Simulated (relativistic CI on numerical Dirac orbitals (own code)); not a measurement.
Fm3+: resonant inelastic scattering at the N4,5 edge

Computed with this model: Dirac-Coulomb-Breit CI, KLI orbitals optimised for each configuration, a model potential for QED, valence Slater integrals scaled by 0.8, Kramers-Heisenberg scattering through one core-hole configuration in a parametric crystal field; configurations [Rn] 5f11 → [Kr] 4d9 4f14 5s2 5p6 5d10 5f12 6s2 6p6; 80 K; core-hole width 1.8 eV; summed over polarisations. Incident energies are the highest absorption maxima for each field (at most a few, so the weaker spin-orbit partner edge can be absent), on the computed scale of the free ion. Intensities are in per cent of the strongest line above 0.02 eV; levels within 1 cm⁻¹ are merged; final levels count from the ground level, the first row holds all elastic scattering, lines under 0.4 are left out and each table stops after 24 rows. The scale of the Slater integrals is a model choice and moves the terms in proportion.

Field parameters in Wybourne normalisation. The field is a parameter set, without covalency.

S is read from ⟨S²⟩ = S(S + 1).

D4h, B20 = 4060, B40 = -770, B44 = 710, B60 = -600, B64 = -2420 cm⁻¹:

```tsv
Final level (eV)	Degeneracy	Irrep	S	1002.5 eV
0.000	2	Γ7	1.42	411.8
0.028	2	Γ6	1.42	100.0
0.085	2	Γ6	1.41	1.6
0.086	2	Γ7	1.42	23.0
0.107	2	Γ6	1.42	2.4
0.193	2	Γ6	1.42	1.5
0.199	2	Γ7	1.42	1.6
1.151	2	Γ6	1.02	0.7
1.167	2	Γ7	0.99	0.6
1.232	2	Γ7	1.00	0.7
1.431	2	Γ6	1.02	4.7
1.436	2	Γ7	1.02	2.3
1.446	2	Γ7	1.04	5.9
1.455	4	Γ6+Γ7	1.02	1.1
1.463	2	Γ6	1.02	1.1
1.627	2	Γ7	1.47	2.7
1.640	2	Γ6	1.46	0.8
1.667	2	Γ7	1.41	0.4
2.733	2	Γ7	1.15	0.6
2.819	2	Γ7	1.40	6.2
2.823	2	Γ6	1.43	2.9
2.849	2	Γ6	1.43	1.2
2.902	2		1.43	0.6
2.915	2		1.43	0.5
```

C2v, B20 = 1410, B22 = 240, B40 = -2210, B42 = -1040, B44 = 1800, B60 = -1200, B62 = -310, B64 = 910, B66 = -1190 cm⁻¹:

```tsv
Final level (eV)	Degeneracy	S	1002.5 eV
0.000	2	1.42	1157.2
0.009	2	1.42	156.5
0.041	2	1.42	100.0
0.059	2	1.42	8.2
0.070	2	1.42	30.5
0.087	2	1.42	12.0
0.121	2	1.42	8.2
0.135	2	1.42	4.3
1.184	2	1.01	0.4
1.370	2	1.03	5.7
1.370	2	1.03	3.6
1.379	2	1.02	3.4
1.409	2	1.02	5.3
1.419	2	1.03	11.2
1.424	2	1.02	12.5
1.608	2	1.47	2.9
1.609	2	1.47	4.8
1.637	2	1.46	1.0
1.657	2	1.46	0.7
1.674	2	1.45	0.5
2.718	2	1.10	0.7
2.787	2	1.45	6.8
2.806	2	1.45	14.2
2.823	2	1.45	6.8
```

D3h, B20 = -660, B40 = -1380, B60 = -2000, B66 = 1170 cm⁻¹:

```tsv
Final level (eV)	Degeneracy	S	1002.5 eV
0.000	2	1.42	1735.9
0.007	2	1.42	9.8
0.027	2	1.42	100.0
0.058	2	1.42	23.3
0.064	2	1.42	35.0
0.081	2	1.42	4.6
0.090	2	1.42	37.6
0.109	2	1.41	23.6
1.374	2	1.02	2.5
1.382	2	1.02	7.4
1.389	2	1.03	26.1
1.392	2	1.02	5.2
1.396	2	1.01	15.7
1.601	2	1.47	8.2
1.614	2	1.47	2.3
1.625	2	1.46	0.9
1.656	2	1.46	1.1
2.690	2	1.07	0.5
2.789	2	1.45	6.9
2.799	2	1.46	30.6
2.811	2	1.46	4.1
2.818	2	1.45	0.6
2.833	2	1.46	4.4
2.835	2	1.45	0.4
```

For the first field the strongest loss at the lowest incident energy is the level at 0.03 eV (S = 1.42, against 1.42 in the thermal ground state).
